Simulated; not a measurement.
Problem. The mean radii <r> (bohr) of the occupied orbitals of an atom or ion are listed with their occupations. Calculated with a radial shooting solver on a logarithmic mesh with Libxc functionals: non-relativistic Kohn-Sham, LDA (Slater exchange, Perdew-Wang correlation), spin-unpolarised, spherical densities, point nucleus.

| orbital | occ. | <r> |
|---|---|---|
| 1s | 2 | 0.01681 |
| 2s | 2 | 0.07024 |
| 2p | 6 | 0.05922 |
| 3s | 2 | 0.1713 |
| 3p | 6 | 0.1621 |
| 3d | 10 | 0.1401 |
| 4s | 1 | 0.3250 |

Name the element and its charge.

Solution. Z = 90, thorium, charge +61: Th61+ in [Ar] 3d10 4s1. The 1s radius gives Z: for a bare nucleus <r> = 1.5/Z, 0.01667 bohr for Z = 90, and screening makes it slightly larger (0.01681 here). The occupations add up to 29, and the charge is Z minus that.

The calculation behind this took 0.07 s on one thread (processor not recorded).
